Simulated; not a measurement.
Energy difference R1 + R2 → 2 P1, each structure at its B3LYP-D3(BJ)/def2-SVP stationary point, reached from a drawn start (curvature not checked).
P1: C3H10OSi (SMILES C[Si](C)(C)O), charge 0, multiplicity 1.
R1, H2O (SMILES O) (charge 0, multiplicity 1, Z-matrix in Å and degrees):
```
O
H 1 0.9667
H 1 0.9667 2 103.09
```
R2: C6H18OSi2 (SMILES C[Si](C)(C)O[Si](C)(C)C), charge 0, multiplicity 1.

P less R. No zero-point or thermal terms. One arrangement of each flexible species, with no search for the lowest.

Correlated levels freeze the cores.

Programs: an electronic-structure code. All values are computed, each at the level named.

Total energies in hartree:

| structure | PBE/def2-TZVPP | B3LYP/def2-TZVPP | CCSD(T)/cc-pV(D+d)Z |
|---|---|---|---|
| P1 | -484.824848 | -485.267084 | -484.132258 |
| R1 | -76.380213 | -76.466549 | -76.241267 |
| R2 | -893.273120 | -894.071525 | -892.031647 |

Work out the reaction energy at each level in kcal/mol (1 hartree = 627.50947 kcal/mol), and say how far PBE/def2-TZVPP lies from CCSD(T)/cc-pV(D+d)Z.


- PBE/def2-TZVPP: 2 × (-484.824848) − (-76.380213) − (-893.273120) = 0.003637 hartree = 2.28 kcal/mol
- B3LYP/def2-TZVPP: 2 × (-485.267084) − (-76.466549) − (-894.071525) = 0.003906 hartree = 2.45 kcal/mol
- CCSD(T)/cc-pV(D+d)Z: 2 × (-484.132258) − (-76.241267) − (-892.031647) = 0.008398 hartree = 5.27 kcal/mol
PBE/def2-TZVPP less CCSD(T)/cc-pV(D+d)Z: -2.99 kcal/mol. CCSD(T)/cc-pV(D+d)Z is the level counted from, and no exact or measured value. Its double-zeta basis is small for a correlated method, so the difference mixes the effects of method and basis.
